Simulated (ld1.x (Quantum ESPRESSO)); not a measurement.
## Configuration tests for Be (Z = 4) (TM)

| Quantity | Value |
| --- | --- |
| Element | Be (Z = 4) |
| Generator | ld1.x (Quantum ESPRESSO) 7.5 |
| Type | norm-conserving Troullier–Martins (Kleinman–Bylander form) |
| Functional | LDA (PZ) |
| Relativity | scalar-relativistic |
| Frozen core | none |
| Valence charge | 4 |
| Reference configuration | 1s2 2s1 2p0 (charge +1) |
| Partial waves | 1s (bound): rc 0.30 bohr; 2p (bound, empty): rc 3.20 bohr |
| Local potential | all-electron potential smoothed inside 1.20 bohr (lloc = -1) |
| Core correction | none |

Occupied shells without a wave of their own: 2s. They enter only through the test configuration that unscreens the potential.

Energies are relative to the spin-unpolarised reference configuration 1s2 2s1 2p0; without spin polarisation the order of configurations can differ from experiment. Spin-polarised rows fill each open shell by Hund’s rule, majority spin first. Not all tests gave a result: 2 of 9 tests not solved or not reliable.

```
         valence configuration  charge  ΔE all-electron (eV)  error AE − PS (meV)
                   1s2 2s2 2p0       0                -9.520                 -227
                   1s2 2s0 2p0      +2                17.779                 +424
                   1s2 2s1 2p1       0                -6.000                  +22
                   1s2 2s0 2p1      +1                 3.814                 +306
                   1s1 2s2 2p0      +1               117.201                 -893
  1s2 2s1 2p0 (spin-polarised)      +1                -0.476                 -7.7
1s2 2s1.5 2p0 (spin-polarised)    +0.5                -5.849                 -135
```

Levels in the configuration 1s2 2s1.5 2p0 (spin-polarised):

| level | all-electron (eV) | pseudo (eV) |
| --- | --- | --- |
| 1s up | -110.336 | -110.485 |
| 2s up | -9.750 | -9.520 |
| 1s down | -110.125 | -110.307 |
| 2s down | -9.101 | -8.883 |

The 2s level has no wave, so the channel is fitted at the deeper level alone: the likely source of the large errors.

A Bessel basis up to 400 Ry misses an occupied level by 0.07 Ry, so cutoffs and ghosts were not judged. The potential misses its own reference levels by up to 0.3 eV.

The run behind this took 0.88 s (wall time) on one thread (processor not recorded).
